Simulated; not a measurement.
C2H6CdO2⁺, that is Cd(OMe)2 with one electron fewer. Total charge 1; doublet. Geometry B3LYP-D4/def2-SVP, that of the neutral singlet; atoms count from 1.

```xyz
11

Cd   -0.005    0.000   -0.002
O    -0.586    1.296    1.372
C    -0.548    2.685    1.190
H     0.471    3.087    1.005
H    -0.915    3.171    2.114
H    -1.195    3.048    0.363
O     0.576   -1.296   -1.375
C     0.549   -2.684   -1.189
H     1.191   -3.040   -0.355
H     0.930   -3.170   -2.109
H    -0.468   -3.095   -1.013
```

In the def2 sets Cd takes a core potential; there is no spin–orbit coupling.

Q: Estimate the Mulliken populations from the PBE0/def2-TZVP orbitals of the program.

A: 
```csv
atom,charge (e),spin (α − β),d electrons
Cd1,1.04,-0.05,9.96
O2,-0.35,0.44,–
C3,-0.22,-0.01,–
H4,0.18,0.05,–
H5,0.18,0.00,–
H6,0.18,0.05,–
O7,-0.35,0.44,–
C8,-0.22,-0.01,–
H9,0.18,0.05,–
H10,0.18,0.00,–
H11,0.18,0.05,–
```
Mulliken values depend strongly on the basis.

Q: Where does the spin sit?

A: Summed by element: Cd -0.05, O 0.87, C -0.01, H 0.19, of 1 unpaired in all. Largest on single atoms: O7 0.44, O2 0.44, Cd1 -0.05.

Q: And the Mayer bond orders between heavy atoms (over 0.3)?

A: Cd1–O2 0.71 (1.98 Å); Cd1–O7 0.71 (1.98 Å); O2–C3 0.97 (1.40 Å); O7–C8 0.97 (1.40 Å).
